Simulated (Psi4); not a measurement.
Psi4 was given this input:
```
memory 2 GB

molecule mol {
0 1
Si    0.174745   -0.050904    0.334554
C    -1.699071   -0.210822    0.267634
F     0.844114   -1.048963   -0.722743
F     0.619736    1.376669   -0.236473
H     0.849145   -0.241475    1.596353
H    -2.026588   -1.200181    0.573738
H    -2.184948    0.511764    0.916934
H    -2.064267   -0.041872   -0.743638
}

set {
  basis def2-svp
  reference rhf
  freeze_core true
}

energy('ccsd')
print_variables()
```

Task: What does this run give for the nuclear repulsion energy, coupled-cluster correlation energy (without the perturbative part), number of basis functions, total energy?

Result: 
```json
{
 "nuclear_repulsion_energy": "182.0182 Eh",
 "coupled-cluster correlation energy (without the perturbative part)": "-0.6406 Eh",
 "number_of_basis_functions": "80",
 "total_energy": "-528.5033 Eh"
}
```
